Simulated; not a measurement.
C2H4AlNO (`N=C=C[O][AlH2]`). Total charge 0; spin multiplicity 1.

Cartesian coordinates in Å:
```
N -1.648 0.221 1.732
C -1.194 -0.281 0.710
C -0.823 -0.721 -0.470
O 0.168 -0.178 -1.221
Al 1.612 0.657 -0.894
H -1.227 -0.125 2.596
H -1.332 -1.580 -0.895
H 2.068 0.827 0.610
H 2.377 1.180 -2.167
```

**Question.** What are the harmonic wavenumbers in cm⁻¹ at PBE0-D4/def2-TZVP (finite differences of forces, unscaled)? (Estimate.)

**Answer.** Computed: 74, 83, 187, 258, 395, 534, 604, 639, 672, 739, 786, 893, 1066, 1120, 1286, 1429, 1945, 1976, 2130, 3191, 3436.

**Question.** Is this a minimum?

**Answer.** Yes, all 21 modes are real.

**Question.** Give the ideal-gas thermochemistry at 298.15 K and 1 bar (rigid rotor, harmonic oscillator; point group C1, symmetry number 1).

**Answer.** Zero-point energy 140.2 kJ/mol; H(298) − E = 160.3 kJ/mol; entropy 339.1 J/(mol·K), of which translation 164.3, rotation 110.6, vibration 64.2; G(298) − E = 59.1 kJ/mol. Modes under 100 cm⁻¹ are hindered rotations or soft bends, so the harmonic entropy is rough.

Wall times of runs on this molecule (9 atoms): PBE0-D4/def2-TZVP relaxation, 87 s; PBE0-D4/def2-TZVP vibrational analysis, 2.4 min. They ran on 2 threads of Arm Neoverse V2. The hosts were shared, so the times are rough. The program was a development build.
